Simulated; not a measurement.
Relaxation of O4Si4 (start arrangement: square antiprism, atoms in the order Si-O-Si-O-Si-O-Si-O). Method: PBE0/def2-SVP, restricted.

Input:
```yaml
crystal:
  periodic: [false, false, false]
  atoms:
    - { symbol: Si, position_ang: [1.2264, 0.0, 0.7284] }
    - { symbol: O, position_ang: [0.0, 1.2264, 0.7284] }
    - { symbol: Si, position_ang: [-1.2264, 0.0, 0.7284] }
    - { symbol: O, position_ang: [0.0, -1.2264, 0.7284] }
    - { symbol: Si, position_ang: [0.8672, 0.8672, -0.7284] }
    - { symbol: O, position_ang: [-0.8672, 0.8672, -0.7284] }
    - { symbol: Si, position_ang: [-0.8672, -0.8672, -0.7284] }
    - { symbol: O, position_ang: [0.8672, -0.8672, -0.7284] }
basis:
  gaussian: { orbitals: def2-SVP }
hamiltonian:
  xc: pbe0
magnetization:
  spin_polarized: false
relax:
  f_tol: 0.004
  max_steps: 150
  escape_saddle: false
```

Output:

```
[...]
integrals: 0.10 GiB planned
1202 factors; integrals over basis functions are off by at most 4.6e-4 eV
mean field: 1.02 GiB planned
mean field evaluation 1: about -39631.6409 eV, gradient 8.4e1 eV
mean field evaluation 2: about -39578.1584 eV, gradient 1.8e2 eV
mean field evaluation 4: about -39644.4049 eV, gradient 3.0e0 eV
mean field evaluation 8: about -39644.4379 eV, gradient 5.1e-2 eV
mean field evaluation 16: about -39644.4379 eV, gradient 2.7e-5 eV
mean field -39644.43786619 eV, -1456.9062196174 hartree, gradient 2.6e-5 eV, S^2 0.000000; 0 other end points of the search recorded, 0 dependent functions left out
the calculation of the forces begins
reference -39644.43789019 eV, -1456.9062204995 hartree; 44, 44 occupied and 84, 84 virtual orbitals, 1202 factors
relax step   1: F+E_penalty+E_count = -39644.43786619 eV  Δ(F+E_penalty+E_count) = +0.000e0 eV  max|allowed force component| = 1.923e1 eV/Å  Δτ_max = 0.0000 Å  (31 SCF iters, accepted)
these checks for a lower state are left out or cut short: starts, cluster_reference, orbital_swaps, neighbouring_geometries, increment
integrals: 0.10 GiB planned
1202 factors; integrals over basis functions are off by at most 4.9e-4 eV
mean field: 1.01 GiB planned
mean field -39658.96302202 eV, -1457.4400092484 hartree, gradient 9.7e-6 eV, S^2 0.000000; 0 other end points of the search recorded, 0 dependent functions left out
the calculation of the forces begins
reference -39658.96304716 eV, -1457.4400101725 hartree; 44, 44 occupied and 84, 84 virtual orbitals, 1202 factors
relax step   2: F+E_penalty+E_count = -39658.96302202 eV  Δ(F+E_penalty+E_count) = -1.453e1 eV  max|allowed force component| = 6.278e0 eV/Å  Δτ_max = 0.1955 Å  (36 SCF iters, accepted)
these checks for a lower state are left out or cut short: starts, cluster_reference, orbital_swaps, neighbouring_geometries, increment
integrals: 0.10 GiB planned
1202 factors; integrals over basis functions are off by at most 5.2e-4 eV
mean field: 1.00 GiB planned
mean field evaluation 32: about -39663.4294 eV, gradient 5.3e-4 eV
mean field -39663.42941926 eV, -1457.6041463198 hartree, gradient 2.4e-5 eV, S^2 0.000000; 0 other end points of the search recorded, 0 dependent functions left out
the calculation of the forces begins
reference -39663.42944515 eV, -1457.6041472711 hartree; 44, 44 occupied and 84, 84 virtual orbitals, 1202 factors
relax step   3: F+E_penalty+E_count = -39663.42941926 eV  Δ(F+E_penalty+E_count) = -4.466e0 eV  max|allowed force component| = 2.196e0 eV/Å  Δτ_max = 0.1952 Å  (34 SCF iters, accepted)
these checks for a lower state are left out or cut short: starts, cluster_reference, orbital_swaps, neighbouring_geometries, increment
integrals: 0.10 GiB planned
1202 factors; integrals over basis functions are off by at most 5.2e-4 eV
mean field: 1.00 GiB planned
mean field -39665.38252970 eV, -1457.6759218046 hartree, gradient 1.2e-5 eV, S^2 0.000000; 0 other end points of the search recorded, 0 dependent functions left out
the calculation of the forces begins
reference -39665.38255634 eV, -1457.6759227834 hartree; 44, 44 occupied and 84, 84 virtual orbitals, 1202 factors
relax step   4: F+E_penalty+E_count = -39665.38252970 eV  Δ(F+E_penalty+E_count) = -1.953e0 eV  max|allowed force component| = 8.848e-1 eV/Å  Δτ_max = 0.2000 Å  (33 SCF iters, accepted)
these checks for a lower state are left out or cut short: starts, cluster_reference, orbital_swaps, neighbouring_geometries, increment
integrals: 0.10 GiB planned
1202 factors; integrals over basis functions are off by at most 5.4e-4 eV
mean field: 1.00 GiB planned
mean field -39665.63451695 eV, -1457.6851821650 hartree, gradient 2.6e-5 eV, S^2 0.000000; 0 other end points of the search recorded, 0 dependent functions left out
the calculation of the forces begins
reference -39665.63454331 eV, -1457.6851831339 hartree; 44, 44 occupied and 84, 84 virtual orbitals, 1202 factors
relax step   5: F+E_penalty+E_count = -39665.63451695 eV  Δ(F+E_penalty+E_count) = -2.520e-1 eV  max|allowed force component| = 1.350e-1 eV/Å  Δτ_max = 0.0958 Å  (32 SCF iters, accepted)
these checks for a lower state are left out or cut short: starts, cluster_reference, orbital_swaps, neighbouring_geometries, increment
integrals: 0.10 GiB planned
1202 factors; integrals over basis functions are off by at most 5.4e-4 eV
mean field: 1.00 GiB planned
mean field -39665.63641987 eV, -1457.6852520962 hartree, gradient 2.4e-5 eV, S^2 0.000000; 0 other end points of the search recorded, 0 dependent functions left out
the calculation of the forces begins
reference -39665.63644624 eV, -1457.6852530653 hartree; 44, 44 occupied and 84, 84 virtual orbitals, 1202 factors
relax step   6: F+E_penalty+E_count = -39665.63641987 eV  Δ(F+E_penalty+E_count) = -1.903e-3 eV  max|allowed force component| = 7.879e-3 eV/Å  Δτ_max = 0.0052 Å  (28 SCF iters, accepted)
these checks for a lower state are left out or cut short: starts, cluster_reference, orbital_swaps, neighbouring_geometries, increment
integrals: 0.10 GiB planned
1202 factors; integrals over basis functions are off by at most 5.4e-4 eV
mean field: 1.00 GiB planned
mean field evaluation 64: about -39665.6364 eV, gradient 4.8e-2 eV
mean field -39665.63642755 eV, -1457.6852523786 hartree, gradient 2.2e-5 eV, S^2 0.000000; 0 other end points of the search recorded, 0 dependent functions left out
the calculation of the forces begins
reference -39665.63645392 eV, -1457.6852533476 hartree; 44, 44 occupied and 84, 84 virtual orbitals, 1202 factors
relax step   7: F+E_penalty+E_count = -39665.63642755 eV  Δ(F+E_penalty+E_count) = -7.683e-6 eV  max|allowed force component| = 1.587e-4 eV/Å  Δτ_max = 0.0003 Å  (20 SCF iters, accepted)
integrals: 0.10 GiB planned
1202 factors; integrals over basis functions are off by at most 5.4e-4 eV
mean field: 1.00 GiB planned
mean field -39665.63642755 eV, -1457.6852523786 hartree, gradient 2.2e-5 eV, S^2 0.000000; 1 other end points of the search recorded, 0 dependent functions left out
the calculation of the forces begins
reference -39665.63645392 eV, -1457.6852533476 hartree; 44, 44 occupied and 84, 84 virtual orbitals, 1202 factors
Total energy: -39665.63645392 eV, -1457.6852533476 hartree
Atom 0 at     1.287094    -0.533146     0.985094 Å, force     0.000064     0.000102     0.000069 eV/Å
Atom 1 at     0.468740     1.131665     0.866127 Å, force     0.000071    -0.000147     0.000045 eV/Å
Atom 2 at    -1.287094     0.533146     0.985094 Å, force    -0.000064    -0.000102     0.000069 eV/Å
Atom 3 at    -0.468740    -1.131665     0.866127 Å, force    -0.000071     0.000147     0.000045 eV/Å
Atom 4 at     0.533124     1.287103    -0.985092 Å, force     0.000115    -0.000032    -0.000145 eV/Å
Atom 5 at    -1.131657     0.468761    -0.866130 Å, force     0.000064    -0.000159     0.000031 eV/Å
Atom 6 at    -0.533124    -1.287103    -0.985092 Å, force    -0.000115     0.000032    -0.000145 eV/Å
Atom 7 at     1.131657    -0.468761    -0.866130 Å, force    -0.000064     0.000159     0.000031 eV/Å
Dipole moment:    -0.000000     0.000000     0.000010 e Å
```

Vibrations at the relaxed geometry, end of the output:

```
Total energy: -39665.63649088 eV, -1457.6852547058 hartree
Atom 0 at     1.287094    -0.533146     0.985094 Å, force     0.000081     0.000098     0.000112 eV/Å
Atom 1 at     0.468740     1.131665     0.866127 Å, force     0.000072    -0.000156     0.000007 eV/Å
Atom 2 at    -1.287094     0.533146     0.985094 Å, force    -0.000080    -0.000097     0.000111 eV/Å
Atom 3 at    -0.468740    -1.131665     0.866127 Å, force    -0.000072     0.000155     0.000007 eV/Å
Atom 4 at     0.533124     1.287103    -0.985092 Å, force     0.000126    -0.000012    -0.000111 eV/Å
Atom 5 at    -1.131657     0.468761    -0.866130 Å, force     0.000059    -0.000162    -0.000007 eV/Å
Atom 6 at    -0.533124    -1.287103    -0.985092 Å, force    -0.000127     0.000012    -0.000112 eV/Å
Atom 7 at     1.131657    -0.468761    -0.866130 Å, force    -0.000059     0.000161    -0.000007 eV/Å
Dipole moment:     0.000000    -0.000001    -0.000000 e Å
Vibrations: 290.70 290.70 343.54 343.54 343.58 401.40 401.40 401.41 422.37 422.40 589.16 593.39 593.39 593.39 675.55 675.56 675.56 694.50 cm⁻¹, zero-point energy 0.542526 eV
```

Outcome: the atoms rearrange to a network that is three-dimensional, 12 bonds (4 O with 3 neighbours, 4 Si with 3 neighbours); minimum. The multiplicity was held at 1; other spin states were not compared, and one may lie lower. Another start of this set ends 9.01 kcal/mol lower at this level (three-dimensional, 8 bonds (4 O with 2 neighbours, 4 Si with 2 neighbours); D2d). Bonds are judged by distance (1.2 times the sum of covalent radii, 1.32 for bridging hydrogen, 1.5 where pieces are held stiffly; atoms across a flat four-ring of two O, N, S or halogen bridges, and doubly bridged s-block atoms, are not joined).
